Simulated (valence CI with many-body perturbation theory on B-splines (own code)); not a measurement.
**No XX: electric-dipole lines**

Method: valence CI with perturbative core correlation (CI+MBPT): five valence electrons over a frozen Dirac-Fock core [Xe] 4f14 5d10, radial functions for each j: 7 s, 7 p, 7 d, 7 f, 4 g, 2 h, with the one-electron correlation potential Σ1, the two-electron term Σ2, the three-electron term Σ3, Breit, model QED; selected CI, second order for the rest, scaled by the run's own slope (own B-spline code, finite nucleus).

No measured levels were compared; by estimate terms of the open shell hold to a few per cent of their energy, and close levels can change places; configurations with another count of f electrons can be misplaced by thousands of cm⁻¹. Among the levels kept, up to 1200 cm⁻¹ of a level comes from second order outside the variational space, and about a tenth of that is noise between levels of different J, which matters for small intervals.

Lines 151 to 200 of 553 in falling wavelength, among levels below 296200 cm⁻¹, chosen from the strongest by gf and those to the six lowest levels. Wavelengths and rates use the calculated energies, so an error of 2000 cm⁻¹ moves a line at 492.3 Å by 0.98 % and its rate by three times that or more. Electric multipoles are in the length gauge, E1 and E2 with the static RPA response of the core. Weak lines are less certain than strong ones. Lines between different terms over intervals too small for the method are left out, as are lines whose strength nearly cancels. Where a level lies close to another of its J and parity, the split of strength between their lines is uncertain. The highest levels of a list are the least certain.

Levels are named by their leading jj configuration (3d3/2^4 stands for four electrons in 3d with j = 3/2), which in mixed levels can hold well under half, so a name can repeat and another be missing. Letters in brackets count levels of one name in rising energy.

```csv
λ vac (Å),Upper,Lower,A (s⁻¹),S (a.u.) with core polarisation,S without
492.3,(5f5/2^3 6s 6p1/2) J=7/2,(5f5/2^2 5f7/2 6s^2) J=9/2 [b],4.69e+06,2.21e-03,3.22e-03
492.0,(5f5/2^3 6s 6p1/2) J=3/2 [b],(5f5/2 5f7/2^2 6s^2) J=3/2 [b],1.24e+07,2.91e-03,4.20e-03
491.3,(5f5/2^2 5f7/2^2 6s) J=13/2 [g],(5f5/2 5f7/2^2 6s^2) J=11/2 [b],2.16e+07,1.77e-02,2.57e-02
489.6,(5f5/2 5f7/2^3 6s) J=15/2 [b],(5f5/2 5f7/2^2 6s^2) J=13/2 [b],8.04e+06,7.46e-03,1.09e-02
489.0,(5f5/2^2 5f7/2^2 6s) J=17/2 [b],(5f5/2^2 5f7/2 6s^2) J=15/2,6.91e+06,7.18e-03,1.04e-02
488.5,(5f5/2^2 5f7/2^2 6s) J=11/2 [b],(5f5/2^2 5f7/2 6s^2) J=9/2 [a],2.29e+06,1.58e-03,2.29e-03
488.4,(5f5/2^2 5f7/2^2 6s) J=7/2 [i],(5f5/2 5f7/2^2 6s^2) J=7/2 [a],7.23e+06,3.33e-03,4.85e-03
487.2,(5f5/2^2 5f7/2^2 6s) J=9/2 [b],(5f5/2^2 5f7/2 6s^2) J=9/2 [a],7.13e+06,4.07e-03,5.91e-03
486.9,(5f5/2^2 5f7/2^2 6s) J=9/2 [o],(5f5/2 5f7/2^2 6s^2) J=7/2 [b],7.90e+06,4.50e-03,6.53e-03
486.9,(5f5/2^2 5f7/2^2 6s) J=9/2 [l],(5f5/2 5f7/2^2 6s^2) J=11/2 [a],3.46e+06,1.97e-03,2.87e-03
486.7,(5f5/2 5f7/2^3 6s) J=5/2 [b],(5f5/2 5f7/2^2 6s^2) J=3/2 [b],7.37e+06,2.52e-03,3.65e-03
486.2,(5f5/2^2 5f7/2^2 6s) J=13/2 [a],(5f5/2^2 5f7/2 6s^2) J=13/2,1.17e+06,9.31e-04,1.35e-03
485.5,(5f5/2^3 5f7/2 6s) J=9/2 [a],(5f5/2^3 6s^2) J=9/2,1.57e+06,8.85e-04,1.29e-03
484.0,(5f5/2^2 5f7/2^2 6s) J=15/2 [e],(5f5/2 5f7/2^2 6s^2) J=15/2,9.44e+06,8.45e-03,1.22e-02
483.2,(5f5/2^2 5f7/2^2 6s) J=11/2 [f],(5f5/2^2 5f7/2 6s^2) J=11/2 [b],6.65e+06,4.44e-03,6.40e-03
482.9,(5f5/2^2 5f7/2^2 6s) J=13/2 [d],(5f5/2^2 5f7/2 6s^2) J=11/2 [b],2.79e+06,2.17e-03,3.16e-03
482.7,(5f5/2^2 5f7/2^2 6s) J=9/2 [c],(5f5/2^2 5f7/2 6s^2) J=9/2 [a],2.67e+06,1.48e-03,2.14e-03
482.4,(5f5/2^2 5f7/2 6s 6p1/2) J=13/2 [b],(5f5/2 5f7/2^2 6s^2) J=13/2 [b],3.63e+06,2.81e-03,4.10e-03
482.4,(5f5/2^2 5f7/2^2 6s) J=17/2 [e],(5f5/2 5f7/2^2 6s^2) J=15/2,2.08e+07,2.07e-02,3.00e-02
481.8,(5f5/2^3 5f7/2 6s) J=7/2 [d],(5f5/2^2 5f7/2 6s^2) J=9/2 [a],3.79e+06,1.67e-03,2.44e-03
481.5,(5f5/2^2 5f7/2^2 6s) J=13/2 [e],(5f5/2^2 5f7/2 6s^2) J=11/2 [b],5.46e+06,4.21e-03,6.12e-03
480.4,(5f5/2^2 5f7/2^2 6s) J=15/2 [d],(5f5/2 5f7/2^2 6s^2) J=13/2 [a],2.50e+06,2.19e-03,3.22e-03
480.2,(5f5/2^2 5f7/2^2 6s) J=11/2 [g],(5f5/2 5f7/2^2 6s^2) J=13/2 [a],3.50e+06,2.30e-03,3.35e-03
480.2,(5f5/2 5f7/2^3 6s) J=9/2 [b],(5f5/2 5f7/2^2 6s^2) J=7/2 [b],6.68e+06,3.65e-03,5.28e-03
480.1,(5f5/2^2 5f7/2^2 6s) J=11/2 [g],(5f5/2^2 5f7/2 6s^2) J=9/2 [b],1.11e+07,7.27e-03,1.05e-02
479.7,(5f5/2^2 5f7/2^2 6s) J=9/2 [k],(5f5/2 5f7/2^2 6s^2) J=9/2 [a],3.61e+06,1.97e-03,2.87e-03
479.5,(5f5/2 5f7/2^3 6s) J=9/2 [b],(5f5/2 5f7/2^2 6s^2) J=11/2 [b],5.26e+06,2.86e-03,4.14e-03
478.7,(5f5/2 5f7/2^3 6s) J=7/2 [c],(5f5/2 5f7/2^2 6s^2) J=7/2 [b],5.28e+06,2.29e-03,3.34e-03
478.4,(5f5/2^2 5f7/2^2 6s) J=9/2 [f],(5f5/2^2 5f7/2 6s^2) J=7/2 [b],5.64e+06,3.05e-03,4.42e-03
477.4,(5f5/2^2 5f7/2^2 6s) J=11/2 [j],(5f5/2 5f7/2^2 6s^2) J=9/2 [a],2.76e+06,1.78e-03,2.57e-03
476.5,(5f5/2^2 5f7/2^2 6s) J=9/2 [p],(5f5/2 5f7/2^2 6s^2) J=11/2 [b],4.68e+06,2.50e-03,3.66e-03
476.3,(5f5/2^3 5f7/2 6s) J=7/2 [a],(5f5/2^3 6s^2) J=9/2,5.64e+05,2.41e-04,3.49e-04
476.3,(5f5/2 5f7/2^3 6s) J=7/2 [a],(5f5/2 5f7/2^2 6s^2) J=7/2 [a],4.11e+06,1.75e-03,2.56e-03
476.0,(5f5/2^3 5f7/2 6s) J=3/2 [b],(5f5/2^3 6s^2) J=3/2,4.62e+06,9.83e-04,1.42e-03
475.3,(5f5/2^2 5f7/2^2 6s) J=5/2 [e],(5f5/2^2 5f7/2 6s^2) J=7/2 [b],5.80e+06,1.84e-03,2.70e-03
475.2,(5f5/2^3 5f7/2 6s) J=9/2 [c],(5f5/2^2 5f7/2 6s^2) J=11/2 [a],9.24e+05,4.90e-04,7.12e-04
474.4,(5f5/2^2 5f7/2^2 6s) J=11/2 [h],(5f5/2^2 5f7/2 6s^2) J=9/2 [b],1.21e+07,7.64e-03,1.11e-02
473.9,(5f5/2^2 5f7/2^2 6s) J=7/2 [g],(5f5/2^2 5f7/2 6s^2) J=9/2 [b],7.88e+06,3.31e-03,4.80e-03
473.8,(5f5/2^2 5f7/2 6s 6p1/2) J=13/2 [b],(5f5/2 5f7/2^2 6s^2) J=11/2 [b],3.10e+06,2.28e-03,3.30e-03
471.8,(5f5/2^2 5f7/2^2 6s) J=11/2 [c],(5f5/2^2 5f7/2 6s^2) J=9/2 [a],6.82e+06,4.24e-03,6.17e-03
471.4,(5f5/2^3 6s 6p1/2) J=9/2 [a],(5f5/2^2 5f7/2 6s^2) J=11/2 [a],1.28e+07,6.63e-03,9.64e-03
471.0,(5f5/2^3 5f7/2 6s) J=13/2 [c],(5f5/2^2 5f7/2 6s^2) J=11/2 [a],8.97e+05,6.48e-04,9.46e-04
470.4,(5f5/2^2 5f7/2^2 6s) J=5/2 [a],(5f5/2^3 6s^2) J=5/2,5.92e+06,1.83e-03,2.65e-03
470.2,(5f5/2^3 5f7/2 6s) J=5/2 [d],(5f5/2^3 6s^2) J=3/2,2.99e+07,9.20e-03,1.33e-02
469.8,(5f5/2^2 5f7/2^2 6s) J=9/2 [g],(5f5/2^2 5f7/2 6s^2) J=7/2 [b],8.83e+06,4.52e-03,6.57e-03
469.3,(5f5/2^2 5f7/2^2 6s) J=5/2 [k],(5f5/2 5f7/2^2 6s^2) J=7/2 [a],1.74e+07,5.34e-03,7.77e-03
468.9,(5f5/2^2 5f7/2^2 6s) J=15/2 [c],(5f5/2^2 5f7/2 6s^2) J=15/2,2.12e+06,1.73e-03,2.52e-03
468.7,(5f5/2^2 5f7/2^2 6s) J=7/2 [h],(5f5/2^2 5f7/2 6s^2) J=9/2 [b],8.58e+06,3.49e-03,5.05e-03
468.7,(5f5/2^2 5f7/2^2 6s) J=9/2 [e],(5f5/2^2 5f7/2 6s^2) J=7/2 [a],9.45e+06,4.80e-03,6.99e-03
468.4,(5f5/2^3 5f7/2 6s) J=7/2 [d],(5f5/2^3 6s^2) J=5/2,1.29e+07,5.23e-03,7.54e-03
```

Cost: the calculation behind this took 29 min (wall time) on one thread of Intel Xeon at 2.3 GHz. The host was shared with other jobs.
